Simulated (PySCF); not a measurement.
**Electron correlation in No⁹²⁺ (nobelium, charge +92)**

Starting occupation: [Ne]. Computed with PySCF 2.14 in an even-tempered Gaussian basis (16 s from 24 bohr⁻², ratio 2.6; 14 p from 31 bohr⁻², ratio 2.6; 6 d from 32 bohr⁻², ratio 2.8; 3 f from 650 bohr⁻², ratio 2.8), with X2C-1e with screened-nucleus spin-orbit coupling, Gaussian nucleus. Frozen: 1s2; 8 electrons correlated; the 44 highest virtual spinors left out.

MP2 pair energies summed by pair of shells (mhartree):

| pair | energy | share (%) |
| --- | --- | --- |
| 2p1/2-2p3/2 | -117.05 | 31.4 |
| 2p3/2-2p3/2 | -107.25 | 28.8 |
| 2p3/2-2s1/2 | -60.79 | 16.3 |
| 2p1/2-2s1/2 | -39.26 | 10.5 |
| 2p1/2-2p1/2 | -29.90 | 8.0 |
| 2s1/2-2s1/2 | -18.46 | 5.0 |

Total MP2 correlation energy: -372.71 mhartree.

The virtual space was cut to 52 spinors, which keep -305.05 of the -372.71 mhartree of MP2 correlation.

```json
{"level": "CCSD", "correlation energy (mhartree)": "-305.53"}
{"level": "(T)", "correlation energy (mhartree)": "-0.01"}
{"level": "CCSD(T)", "correlation energy (mhartree)": "-305.54"}
```

Diagnostics: T1 = 1.0e-05, largest double amplitude 0.001.

Cost of the coupled-cluster step: roughly 28 core-seconds, for 8 occupied and 52 virtual spinors.

Iterations:

```
Init t2, MP2 energy = -0.305045115401701
CCSD nocc = 8, nmo = 60
Init t2, MP2 energy = -0.305045115401701
Init E_corr(GCCSD) = -0.305045115401701
cycle = 1  E_corr(GCCSD) = -0.305523461516403  dE = -0.000478346115  norm(t1,t2) = 6.70763e-05
cycle = 2  E_corr(GCCSD) = -0.305533306078947  dE = -9.84456254e-06  norm(t1,t2) = 8.8901e-07
cycle = 3  E_corr(GCCSD) = -0.305533391737504  dE = -8.5658557e-08  norm(t1,t2) = 1.63828e-08
cycle = 4  E_corr(GCCSD) = -0.305533391741714  dE = -4.21079838e-12  norm(t1,t2) = 6.88374e-11
GCCSD converged
E(GCCSD) = -23241.80138707438  E_corr = -0.3055333917417145
```

The coupled-cluster values are those of the cut space; adding the MP2 remainder, -67.66 mhartree, estimates the full space.

At this charge the one-electron X2C treatment keeps the bare 1/r₁₂, with no two-electron picture change or Breit term. The effect here is smaller than on the frozen 1s shell.
